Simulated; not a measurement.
`[CH3][GeH2][SiH2]N` + H₂ → `N[SiH2][GeH3]` + CH₄ at 400 K and 1 bar (hydrogenolysis of a Ge–C bond).

Isolated molecules relaxed with PBE0-D4/def2-TZVP; ΔE leaves out vibrations. CCSD(T)/CBS adds triple-zeta CCSD(T) − MP2 to the extrapolated MP2 energy (def2 sets, frozen cores). This one scheme is used for every species. For Ge outer-core shells are correlated without core-valence functions, which leaves a few kJ/mol of doubt a bond. Scalar relativity is left out up to krypton. Each species was taken in one conformer, which may not be the lowest.

```csv
species,CCSD(T)/CBS energy (Eh),H − E (kJ/mol),S (J/(mol·K))
`[CH3][GeH2][SiH2]N`,-2463.39249,290.3,426.1
H₂,-1.17544,38.0,139.0
`N[SiH2][GeH3]`,-2424.12162,205.9,373.9
CH₄,-40.46206,131.3,197.2
```

H − E and S are ideal-gas, rigid-rotor, harmonic terms from PBE0-D4/def2-TZVP, for one conformer and one mirror image of each species. For small species the MP2-based limit differs from directly extrapolated CCSD(T) by up to some mEh (0.8 for H₂); such offsets cancel only in part. 1 Eh = 2625.50 kJ/mol, R = 8.31446 J/(mol·K).

Question: By hand: ΔE, ΔH, ΔS and ΔG.

Answer: ΔE = (-2424.12162) + (-40.46206) − (-2463.39249) − (-1.17544) = -0.01575 Eh = -41.4 kJ/mol. Δ(H − E) = 205.9 + 131.3 − 290.3 − 38.0 = 8.9, so ΔH = -32.5 kJ/mol. ΔS = 373.9 + 197.2 − 426.1 − 139.0 = 6.0 J/(mol·K). ΔG = -32.5 − 400 × (6.0)/1000 = -34.9 kJ/mol.

Question: By hand: the equilibrium constant, and the temperature at which ΔG would vanish if ΔH and ΔS stayed fixed.

Answer: log₁₀ K = −ΔG/(RT ln 10) = 4.6. ΔH and −TΔS have one sign here, so there is no such temperature.

The number of gas molecules stays the same, so ΔS is small and ΔH decides. A doubt of 5 kJ/mol in ΔE shifts log₁₀ K by 0.7 here. Other conformers and mirror images would add mixing entropy, several J/(mol·K) or more a flexible species. Modes under 60 cm⁻¹, often nearly free rotors, make the harmonic entropy too high. These are equilibria of isolated gas molecules and say nothing of rates. Largest T1 diagnostic: 0.011 (customary marks: 0.02 for closed shells, 0.045 for open ones).

ΔS is within the doubt of such terms, so its sign, and with it that verdict, could turn.

Wall-clock times of runs on species here (2 to 13 atoms): PBE0-D4/def2-TZVP relaxation (4 runs), 0.15 to 37 s each; PBE0-D4/def2-TZVP vibrational analysis (4 runs), 0.15 s to 3.4 min each. They ran on 2 to 4 threads of Arm Neoverse V1 or Intel Xeon Platinum 8259CL (where recorded). Some hosts were shared with other jobs. The program was a development build.
